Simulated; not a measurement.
Effect of the nuclear size on neutral livermorium, [Rn] 5f14 6d10 7s2 7p4. Calculated with a radial shooting solver on a logarithmic mesh with Libxc functionals: Dirac Kohn-Sham, PBE, spin-unpolarised, spherical densities, finite nucleus; open shells fill j = l - 1/2 first; Fermi nuclear charge, rms radius 6.12 fm. The rms radius is varied about that value; shifts are against it.

| rms radius (fm) | total energy shift (eV) | density at nucleus (e/bohr^3) | 1s1/2 shift (meV) | 2s1/2 shift (meV) | 6s1/2 shift (meV) | 6p1/2 shift (meV) | 7s1/2 shift (meV) | 7p1/2 shift (meV) | 7p3/2 shift (meV) |
|---|---|---|---|---|---|---|---|---|---|
| 5.3389 | -988 | 5.812e+07 | -343000 | -77000 | -425 | -71.5 | -63.9 | -5.13 | 3.46 |
| 5.8287 | -370 | 5.313e+07 | -129000 | -28800 | -159 | -26.8 | -23.9 | -1.93 | 1.30 |
| 6.1226 | 0 | 5.052e+07 | 0.000 | 0.000 | 0.000 | 0.000 | 0.000 | 0.000 | 0.000 |
| 6.5083 | 486 | 4.746e+07 | 169000 | 37800 | 208 | 35.3 | 31.3 | 2.54 | -1.71 |
| 7.5063 | 1740 | 4.1e+07 | 605000 | 135000 | 745 | 127 | 112 | 9.15 | -6.14 |

Slopes of the eigenvalues against <r^2> in GHz/fm^2, as finite differences over the two radii next to the reference (eigenvalue slopes, not the field-shift constants of lines): 1s1/2 8570000, 2s1/2 1920000, 6s1/2 10600, 6p1/2 1790, 7s1/2 1590, 7p1/2 129, 7p3/2 -86.7.

Run times: 5 timed runs behind this took 0.25 s of wall time each, on one thread (processor not recorded).
